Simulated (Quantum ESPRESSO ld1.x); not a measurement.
Values are calculated unless marked as measured or tabulated.
Pa IV, configuration [Rn] 5f2.

Code: ld1.x of Quantum ESPRESSO 7.5. Model: Dirac Kohn-Sham, revPBE, spin-unpolarised, spherical densities, point nucleus; open shells are shared between the two j in proportion to 2j + 1.

Energy parts (eV):
total: -742903
kinetic: 906406
electron-nucleus: -1912243
Hartree: 275698
exchange-correlation: -12764

Orbitals (lengths in bohr, moments of r in powers of bohr; r(max) is where P^2 peaks):
orbital,occ.,eigenvalue (eV),r(max),<r^2>,<1/r>,small-component weight
1s1/2,2,-112819,0.0083,0.0002695,120.7,1.24e-01
2s1/2,2,-20999.3,0.049,0.003980,30.41,2.93e-02
2p1/2,2,-20236.0,0.036,0.002751,30.29,2.94e-02
2p3/2,4,-16608.6,0.044,0.003918,22.50,2.49e-02
3s1/2,2,-5296.41,0.139,0.02575,11.07,1.00e-02
3p1/2,2,-4951.04,0.129,0.02317,10.96,9.97e-03
3p3/2,4,-4117.64,0.147,0.02932,8.902,8.66e-03
3d3/2,4,-3571.28,0.114,0.02203,8.805,8.56e-03
3d5/2,6,-3401.32,0.117,0.02367,8.386,8.23e-03
4s1/2,2,-1355.72,0.309,0.1198,4.739,3.62e-03
4p1/2,2,-1200.90,0.306,0.1198,4.624,3.51e-03
4p3/2,4,-984.888,0.340,0.1476,3.916,3.01e-03
4d3/2,4,-738.447,0.329,0.1476,3.735,2.80e-03
4d5/2,6,-698.625,0.337,0.1566,3.588,2.68e-03
4f5/2,6,-375.101,0.290,0.1518,3.315,2.34e-03
4f7/2,8,-364.836,0.292,0.1563,3.260,2.29e-03
5s1/2,2,-315.397,0.645,0.5210,2.090,1.14e-03
5p1/2,2,-256.012,0.666,0.5689,1.976,1.05e-03
5p3/2,4,-205.806,0.739,0.7021,1.716,8.80e-04
5d3/2,4,-119.194,0.800,0.9030,1.491,6.91e-04
5d5/2,6,-111.793,0.826,0.9616,1.437,6.54e-04
5f5/2,0.857143,-24.4539,1.10,2.640,0.8986,2.77e-04
5f7/2,1.14286,-23.7016,1.12,2.770,0.8773,2.65e-04
6s1/2,2,-67.5221,1.39,2.528,0.8821,2.78e-04
6p1/2,2,-50.4338,1.52,3.142,0.7834,2.23e-04
6p3/2,4,-41.9948,1.70,3.973,0.6825,1.77e-04

The highest occupied level is 5f7/2 at -23.702 eV. Summed over all electrons, <r^2> = 52.26 bohr^2, which gives a Langevin (diamagnetic) susceptibility term of -41.4 x 10^-6 cm^3/mol. The density falls to 0.001 e/bohr^3 at r = 3.65 bohr. For comparison, the ionisation energy in NIST's Atomic Spectra Database is 30.9 eV (semi-empirical). In exact Kohn-Sham theory the highest level is minus the ionisation energy, but local and semilocal functionals leave it too shallow, through self-interaction and a potential that decays too fast; potentials with the right tail come closer.

Beside tabulated values, note that spin-unpolarised runs miss the spin-polarisation part of the exchange energy of open shells.

Run time: the calculation behind this needed 2.3 s of wall time on one thread (processor not recorded).
